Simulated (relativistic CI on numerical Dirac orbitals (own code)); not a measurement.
Sensitivity of the levels of Po XXXVII to α

Method of calculation: Dirac-Coulomb-Breit CI, KLI orbitals optimised for each configuration, derivatives by finite differences, unscaled Slater integrals, QED left out (own radial code, finite nucleus).

CI space (outside the closed core [Ar] 3d10): 4s²4p⁶4d¹⁰4f², 4s²4p⁶4d⁹4f³, 4s²4p⁶4d¹⁰4f5s, 4s²4p⁵4d¹⁰4f³, 4s²4p⁶4d¹⁰4f5p, 4s²4p⁶4d¹⁰5s², 4s²4p⁶4d¹⁰5s5p, 4s4p⁶4d¹⁰4f³. Levels of other configurations are missing.

With x = (α/α₀)² − 1 an excitation energy changes as ω = ω₀ + qx; K = 2q/ω₀ is the relative enhancement. Terms are leading LS components, so labels can repeat.

Lowest level 4s²4p⁶4d¹⁰4f² ³H4.

```
            Level  ω₀ (cm⁻¹)  q (cm⁻¹)       K
4s²4p⁶4d¹⁰4f² ³F2      28641      4782   0.334
4s²4p⁶4d¹⁰4f² ³H5      63331     62870    1.99
4s²4p⁶4d¹⁰4f² ¹G4      79894     62230    1.56
4s²4p⁶4d¹⁰4f² ³F3      81309     63670    1.57
4s²4p⁶4d¹⁰4f² ³H6     107150     85710     1.6
4s²4p⁶4d¹⁰4f² ³P0     108591     12960   0.239
4s²4p⁶4d¹⁰4f² ³P2     124609     61580   0.988
4s²4p⁶4d¹⁰4f² ³P1     146396     64430    0.88
4s²4p⁶4d¹⁰4f² ³F4     150258    126900    1.69
4s²4p⁶4d¹⁰4f² ¹I6     162369    101600    1.25
4s²4p⁶4d¹⁰4f² ³P2     199575    124200    1.25
4s²4p⁶4d¹⁰4f² ¹S0     296358    114600   0.773
4s²4p⁶4d⁹4f³ ⁵H°3    1987176     21740  0.0219
4s²4p⁶4d⁹4f³ ⁵H°4    1987767     15670  0.0158
4s²4p⁶4d⁹4f³ ⁵G°2    1994436     22530  0.0226
4s²4p⁶4d⁹4f³ ⁵I°5    2007457     17750  0.0177
4s²4p⁶4d⁹4f³ ³D°2    2022581     19370  0.0191
4s²4p⁶4d⁹4f³ ⁵K°6    2027268     14670  0.0145
4s²4p⁶4d⁹4f³ ³L°7    2028175     11410  0.0113
4s²4p⁶4d⁹4f³ ⁵D°1    2031206     25580  0.0252
4s²4p⁶4d⁹4f³ ⁵H°5    2043382     66810  0.0654
4s²4p⁶4d⁹4f³ ³F°4    2046638     39980  0.0391
4s²4p⁶4d⁹4f³ ⁵F°3    2052049     58330  0.0568
```

At this charge energies of transitions that change n are usually good to better than 1 %, and those within a shell (Δn = 0) to a few per cent. Terms inside the open d or f shell come out too wide with unscaled integrals, by 10 to 20 % near the neutral atom and by less at high charge.
